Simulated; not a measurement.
Task: All-electron atom: Pu35+ in [Kr] 4d10 4f13. All-electron calculation, scalar-relativistic Kohn-Sham, PBE, spin-polarised, spherical densities, point nucleus; open shells are filled with parallel spins first (spin-orbit coupling, left out, can overturn this in heavy ions). Program: a radial shooting solver on a logarithmic mesh with Libxc functionals. Some entries of the table are withheld. Estimate them.

| orbital | occ. | eigenvalue (hartree) | <r^2> (bohr^2) |
|---|---|---|---|
| 1s down | 1 | -4541.204 | 0.0002455 |
| 1s up | 1 | -4541.204 | 0.0002455 |
| 2s up | 1 | -890.0338 | 0.003657 |
| 2s down | 1 | -890.0320 | 0.003657 |
| 2p up | 3 | -740.4660 | 0.003313 |
| 2p down | 3 | -740.4643 | 0.003313 |
| 3s up | 1 | -256.5250 | 0.02336 |
| 3s down | 1 | -256.4777 | 0.02335 |
| 3p up | 3 | -215.1960 | 0.02526 |
| 3p down | 3 | -215.1453 | 0.02525 |
| 3d up | 5 | -180.8622 | 0.02103 |
| 3d down | 5 | -180.8229 | 0.02102 |
| 4s up | 1 | -94.84136 | 0.1048 |
| 4s down | 1 | -94.77115 | 0.1048 |
| 4p up | 3 | -81.10040 | 0.1214 |
| 4p down | 3 | -81.03534 | 0.1215 |
| 4d up | 5 | -67.87732 | 0.1288 |
| 4d down | 5 | -67.81310 | 0.1289 |
| 4f up | 7 | -54.24041 | (1) |
| 4f down | 6 | -54.16696 | (2) |
| 5s up | 0 | -47.27124 | 0.3674 |
| 5s down | 0 | -47.23938 | 0.3677 |
| 5p up | 0 | -42.01937 | 0.4279 |
| 5p down | 0 | -41.99206 | 0.4283 |

Result: 
(1) 4f up <r^2> (bohr^2): 0.1189
(2) 4f down <r^2> (bohr^2): 0.1191

The calculation behind this took 0.32 s on one thread (processor not recorded).
